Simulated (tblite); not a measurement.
Species: C4H9AlAsF.
Bonds: C1–C2 (double), C2–C3, C3–As4, As4–C5, C5–Al6, Al6–F7. Hydrogens: H8, H9 on C1; H10 on C2; H11, H12 on C3; H13 on As4; H14, H15 on C5; H16 on Al6.

Computed with GFN2-xTB (tblite), gas phase: L-BFGS steps from a force-field or distance-geometry start until the largest atomic force falls under 0.01 eV/Å.

Step 64: E = -580.8936 eV
```
atom  x, y, z in Å  |  force x, y, z in eV/Å
C1     -3.5020    0.0995   -0.3332   -0.070   0.024  -0.016
C2     -2.3087   -0.3112    0.0507    0.020  -0.024  -0.035
C3     -1.0263    0.3975   -0.2543    0.104   0.033   0.042
As4     0.4509   -0.1329    0.9968    0.013  -0.069  -0.195
C5      1.9308    0.5547   -0.1531    0.081   0.059  -0.061
Al6     3.6678   -0.3951   -0.0216    0.014  -0.155  -0.061
F7      3.9957   -1.6671   -1.0324   -0.008   0.152   0.133
H8     -4.3918   -0.4547   -0.0978   -0.078  -0.063   0.017
H9     -3.6527    0.9979   -0.9069    0.064   0.099   0.008
H10    -2.2260   -1.2427    0.6031    0.069  -0.006   0.008
H11    -0.7223    0.1982   -1.2926   -0.026  -0.054   0.145
H12    -1.1587    1.4830   -0.1680   -0.083  -0.033  -0.061
H13     0.5427   -1.5461    0.4417   -0.021   0.066   0.065
H14     2.0365    1.6286    0.0525   -0.014   0.024   0.082
H15     1.5895    0.4789   -1.1980   -0.017  -0.023  -0.038
H16     4.7672   -0.0795    0.9961   -0.049  -0.029  -0.036
```

Step 65: E = -580.8970 eV
```
atom  x, y, z in Å  |  force x, y, z in eV/Å
C1     -3.5021    0.0970   -0.3291   -0.145   0.081  -0.051
C2     -2.3124   -0.3179    0.0556    0.050  -0.040   0.003
C3     -1.0306    0.3908   -0.2510    0.099   0.016   0.060
As4     0.4565   -0.1239    0.9848    0.004  -0.077  -0.034
C5      1.9347    0.5633   -0.1629    0.117  -0.010  -0.038
Al6     3.6668   -0.3965   -0.0165   -0.063  -0.026  -0.030
F7      3.9999   -1.6602   -1.0229    0.020  -0.001   0.018
H8     -4.4008   -0.4490   -0.1105   -0.059  -0.094   0.050
H9     -3.6404    1.0016   -0.8929    0.039   0.158  -0.040
H10    -2.2366   -1.2524    0.6006    0.113  -0.051   0.036
H11    -0.7356    0.1832   -1.2869    0.015  -0.040   0.048
H12    -1.1559    1.4753   -0.1659   -0.138   0.025  -0.084
H13     0.5353   -1.5380    0.4426    0.022   0.012   0.035
H14     2.0513    1.6333    0.0490   -0.035   0.065   0.083
H15     1.5980    0.4913   -1.2075   -0.030  -0.012  -0.084
H16     4.7644   -0.0889    0.9963   -0.008  -0.005   0.026
```

Step 66: E = -580.9007 eV
```
atom  x, y, z in Å  |  force x, y, z in eV/Å
C1     -3.5037    0.0949   -0.3297   -0.104   0.075  -0.042
C2     -2.3117   -0.3203    0.0503    0.043  -0.034   0.018
C3     -1.0297    0.3913   -0.2531    0.054   0.017   0.040
As4     0.4546   -0.1045    0.9939    0.010  -0.045  -0.010
C5      1.9374    0.5705   -0.1584    0.083  -0.006  -0.041
Al6     3.6634   -0.4006   -0.0196   -0.015  -0.068  -0.049
F7      3.9962   -1.6462   -1.0535    0.002   0.056   0.067
H8     -4.4010   -0.4556   -0.1118   -0.033  -0.070   0.037
H9     -3.6433    1.0036   -0.8888    0.034   0.122  -0.017
H10    -2.2313   -1.2579    0.5909    0.098  -0.032   0.019
H11    -0.7283    0.1710   -1.2845    0.022  -0.033   0.044
H12    -1.1623    1.4768   -0.1829   -0.121  -0.006  -0.081
H13     0.5376   -1.5275    0.4788    0.020   0.008   0.013
H14     2.0559    1.6426    0.0485   -0.038   0.023   0.061
H15     1.5985    0.4901   -1.2027   -0.021   0.008  -0.062
H16     4.7602   -0.1192    1.0055   -0.033  -0.015   0.004
```

**Question.** Estimate the geometry and energy of step 67. (The exact step hangs on the optimiser's Hessian estimate; all steps are aligned on step 66, rigid shifts and turns removed.)

**Answer.** E = -580.9057 eV, largest force 0.221 eV/Å
```
atom  x, y, z in Å  |  force x, y, z in eV/Å
C1     -3.5074    0.0901   -0.3305    0.008   0.034  -0.005
C2     -2.3100   -0.3294    0.0375    0.011  -0.006   0.049
C3     -1.0273    0.3894   -0.2575   -0.058   0.026  -0.036
As4     0.4521   -0.0486    1.0175    0.016   0.017   0.037
C5      1.9464    0.5933   -0.1492   -0.030  -0.016  -0.039
Al6     3.6524   -0.4108   -0.0271    0.108  -0.131  -0.069
F7      3.9823   -1.6015   -1.1337   -0.032   0.146   0.163
H8     -4.4032   -0.4721   -0.1187    0.064   0.016  -0.001
H9     -3.6466    1.0126   -0.8731    0.017   0.011   0.046
H10    -2.2166   -1.2769    0.5630    0.047   0.029  -0.030
H11    -0.7093    0.1319   -1.2758    0.040  -0.009   0.046
H12    -1.1786    1.4769   -0.2316   -0.077  -0.091  -0.068
H13     0.5429   -1.4965    0.5794    0.024   0.013  -0.037
H14     2.0672    1.6703    0.0447   -0.038  -0.068   0.005
H15     1.6028    0.4896   -1.1926    0.000   0.061  -0.007
H16     4.7456   -0.2093    1.0306   -0.099  -0.031  -0.055
```

The energy changes by -0.0050 eV. The first-order estimate −F·Δx gives -0.0100 eV and the mean of the old and new forces, exact on a quadratic surface, -0.0046 eV. The step makes an angle of 82° with the force vector and moves no atom by more than 0.105 Å.

What follows is the cost of the whole relaxation. Time: 3.0 s. Hardware: one thread, Arm Neoverse N1 (aarch64), on a shared host.
